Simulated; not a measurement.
Am II, 94 electrons, occupied as [Hg] 5f7 6p5 7s2 (not the ground configuration). Method: scalar-relativistic Kohn-Sham, TASK exchange with Perdew-Wang LDA correlation, spin-polarised, spherical densities, finite nucleus; open shells are filled with parallel spins first (spin-orbit coupling, left out, can overturn this in heavy ions); meta-GGA in the generalised Kohn-Sham scheme; Fermi nuclear charge, rms radius 5.9048 fm; computed with a radial shooting solver on a logarithmic mesh with Libxc functionals.

Normalised radial functions P(r) = r R(r), r in bohr:

| r | 6s down | 6p up | 6p down |
|---|---|---|---|
| 0.0026 | 0.1214 | 0.0115 | 0.0110 |
| 0.003051 | 0.1282 | 0.0148 | 0.0141 |
| 0.003552 | 0.1334 | 0.0186 | 0.0178 |
| 0.004168 | 0.1370 | 0.0237 | 0.0226 |
| 0.004891 | 0.1378 | 0.0300 | 0.0287 |
| 0.00574 | 0.1350 | 0.0379 | 0.0362 |
| 0.006736 | 0.1276 | 0.0475 | 0.0454 |
| 0.007905 | 0.1145 | 0.0591 | 0.0565 |
| 0.009276 | 0.0947 | 0.0728 | 0.0696 |
| 0.01089 | 0.0676 | 0.0886 | 0.0847 |
| 0.01267 | 0.0347 | 0.1053 | 0.1006 |
| 0.01487 | -0.0068 | 0.1240 | 0.1185 |
| 0.01745 | -0.0539 | 0.1428 | 0.1364 |
| 0.02048 | -0.1031 | 0.1596 | 0.1525 |
| 0.02403 | -0.1495 | 0.1716 | 0.1640 |
| 0.0282 | -0.1861 | 0.1754 | 0.1676 |
| 0.0331 | -0.2043 | 0.1666 | 0.1591 |
| 0.03884 | -0.1954 | 0.1410 | 0.1347 |
| 0.04522 | -0.1559 | 0.0984 | 0.0940 |
| 0.05306 | -0.0798 | 0.0342 | 0.0326 |
| 0.06227 | 0.0250 | -0.0457 | -0.0437 |
| 0.07307 | 0.1410 | -0.1303 | -0.1245 |
| 0.08575 | 0.2397 | -0.2022 | -0.1933 |
| 0.1006 | 0.2867 | -0.2393 | -0.2287 |
| 0.1181 | 0.2524 | -0.2208 | -0.2109 |
| 0.1386 | 0.1273 | -0.1361 | -0.1299 |
| 0.1613 | -0.0544 | -0.0029 | -0.0025 |
| 0.1893 | -0.2547 | 0.1602 | 0.1533 |
| 0.2222 | -0.3838 | 0.2926 | 0.2797 |
| 0.2607 | -0.3689 | 0.3354 | 0.3203 |
| 0.306 | -0.1862 | 0.2514 | 0.2397 |
| 0.3591 | 0.1127 | 0.0500 | 0.0467 |
| 0.4214 | 0.4094 | -0.2061 | -0.1980 |
| 0.4945 | 0.5676 | -0.4198 | -0.4014 |
| 0.5756 | 0.5042 | -0.4967 | -0.4728 |
| 0.6755 | 0.2103 | -0.3940 | -0.3721 |
| 0.7927 | -0.2230 | -0.1194 | -0.1083 |
| 0.9303 | -0.6453 | 0.2460 | 0.2393 |
| 1.092 | -0.9283 | 0.5942 | 0.5687 |
| 1.281 | -1.0170 | 0.8333 | 0.7991 |
| 1.503 | -0.9283 | 0.9170 | 0.8885 |
| 1.764 | -0.7284 | 0.8522 | 0.8413 |
| 2.054 | -0.5080 | 0.6959 | 0.7061 |
| 2.41 | -0.3021 | 0.4934 | 0.5225 |
| 2.828 | -0.1540 | 0.3069 | 0.3459 |
| 3.319 | -0.0701 | 0.1688 | 0.2106 |
| 3.895 | -0.0285 | 0.0843 | 0.1171 |
| 4.571 | -0.0092 | 0.0378 | 0.0549 |
| 5.364 | -0.0023 | 0.0144 | 0.0215 |
| 6.295 | -0.0005 | 0.0044 | 0.0077 |
| 7.328 | -0.0001 | 0.0011 | 0.0024 |
| 8.6 | 0.0000 | 0.0002 | 0.0005 |
| 10.09 | 0.0000 | 0.0000 | 0.0001 |
| 11.84 | 0.0000 | 0.0000 | 0.0000 |

6s down: eigenvalue -59.818 eV, 5 radial nodes at r = 0.0145, 0.0601, 0.155, 0.339, 0.732 bohr, <r> = 1.40 bohr, 90 % of the charge inside 2.00 bohr. 6p up: eigenvalue -36.287 eV, 4 radial nodes at r = 0.0570, 0.162, 0.371, 0.837 bohr, <r> = 1.69 bohr, 90 % of the charge inside 2.43 bohr. 6p down: eigenvalue -30.733 eV, 4 radial nodes at r = 0.0570, 0.162, 0.371, 0.835 bohr, <r> = 1.76 bohr, 90 % of the charge inside 2.57 bohr.

Empty levels of this run are not shown, since the potential may be unsettled where no density lies.

Cost: the calculation behind this needed 0.46 s of wall time on one thread (processor not recorded).
